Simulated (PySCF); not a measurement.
Stepwise substitution at one centre (Al SiH3-SH). Isolated molecules, 0 K electronic values unless said otherwise. One relaxed conformer stands for each flexible species; it need not be the lowest. Strings in code marks are SMILES.

The S1–T1 gap (TDA) from two functionals at the same geometries (PBE0-D3(BJ)/def2-TZVP), both in PySCF: PBE-D3(BJ)/def2-TZVP and B3LYP-D3(BJ)/def2-TZVP. B3LYP has the VWN-RPA correlation part, as in Gaussian. Excitations are Tamm–Dancoff values on a coarser integration grid. The basis has no diffuse functions, so Rydberg states are missing or too high.

```
species                                                                                             PBE-D3(BJ)/def2-TZVP (eV)  B3LYP-D3(BJ)/def2-TZVP (eV)
--------------------------------------------------------------------------------------------------  -------------------------  ---------------------------
0 of 3 SiH3 replaced by SH                                                                                               0.51                         0.51
1 of 3 SiH3 replaced by SH (`[Al]([SiH3])([SH])[SiH3]` (Si–Al–S–H torsion 0°))                                           0.58                         0.58
2 of 3 SiH3 replaced by SH (`[SH][Al]([SiH3])[SH]` (S–Al–S–H torsion -179°, S–Al–S–H torsion -1°))                       0.64                         0.69
3 of 3 SiH3 replaced by SH (`[Al]([SH])([SH])[SH]`)                                                                      0.19                         0.26
```

Over these rows, drawn at random from the members with no instability flagged (it was tested for open shells, ions and some series alone), PBE minus B3LYP-D3(BJ): mean -0.03 eV, from -0.06 eV to 0.00 eV.
